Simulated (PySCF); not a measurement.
# Quadrupole couplings in SMILES [Cl][Zr+2]12345678([Cl])(<-[cH]9[cH]->1[cH]->2[cH-]->3[cH]->49)<-[cH]1[cH]->5[cH]->6[cH-]->7[cH]->81, C₁₀H₁₀Cl₂Zr

Geometry:
| atom | x (Å) | y (Å) | z (Å) |
| --- | --- | --- | --- |
| Zr1 | 0.693 | -0.001 | 0.001 |
| C2 | -1.318 | 0.187 | 1.448 |
| C3 | -0.404 | 1.182 | 1.867 |
| C4 | 0.720 | 0.528 | 2.432 |
| C5 | 0.509 | -0.862 | 2.341 |
| C6 | -0.741 | -1.079 | 1.712 |
| H7 | -2.335 | 0.362 | 1.120 |
| H8 | -0.587 | 2.251 | 1.884 |
| H9 | 1.553 | 1.014 | 2.927 |
| H10 | 1.148 | -1.630 | 2.760 |
| H11 | -1.234 | -2.039 | 1.605 |
| C12 | -1.172 | -0.618 | -1.529 |
| C13 | 0.010 | -1.164 | -2.076 |
| C14 | 0.848 | -0.090 | -2.464 |
| C15 | 0.178 | 1.118 | -2.163 |
| C16 | -1.065 | 0.795 | -1.576 |
| H17 | -2.060 | -1.180 | -1.262 |
| H18 | 0.199 | -2.214 | -2.267 |
| H19 | 1.796 | -0.180 | -2.983 |
| H20 | 0.517 | 2.113 | -2.428 |
| H21 | -1.856 | 1.502 | -1.353 |
| Cl22 | 2.296 | 1.691 | 0.013 |
| Cl23 | 2.303 | -1.686 | -0.010 |

Method: field gradients with picture change at PBE0/x2c-SVPall-2c (x2c-SVPall-2c with s functions decontracted on Zr), spin–orbit X2C-1e with SNSO screening, IEF-PCM dichloromethane, finite nuclei, structure from GFN2-xTB; PySCF 2.14 with density-fitted X2C routines. The geometry comes from tight binding, so the shape of the complex may be an artefact.

Quadrupole moments (barn): 91Zr -0.176, 35Cl -0.08165. Density functionals give field gradients at transition metals only roughly, most of all for d10 centres.

Problem. Give Vzz, the asymmetry η and eQq/h.

Solution. 
```
nucleus      atoms  Vzz (au)     η  eQq/h (MHz)
   91Zr        Zr1     0.436  0.25       -18.01
   35Cl  Cl22/Cl23     0.823  0.80       -15.79
```

Problem. Where would the pure NQR of 35Cl at Cl22/Cl23 lie?

Solution. I = 3/2: ν = ½|eQq/h|(1 + η²/3)^½ = 9 MHz, an estimate for the free molecule; solids mostly lie some per cent lower.

Problem. What do the heavy atoms' gradients become without picture change?

Solution. 
| atoms | with picture change | without |
| --- | --- | --- |
| Zr1 | 0.436 | 0.466 |

Vzz in au. Without picture change the untransformed operator acts on decoupled orbitals, whose amplitude near the nucleus is too large.

The PySCF run behind this (23 atoms in its input) needed 16 min of wall time on one thread of Intel Xeon Platinum 8488C, with a peak memory of 2.7 GiB. The host was shared with other jobs.
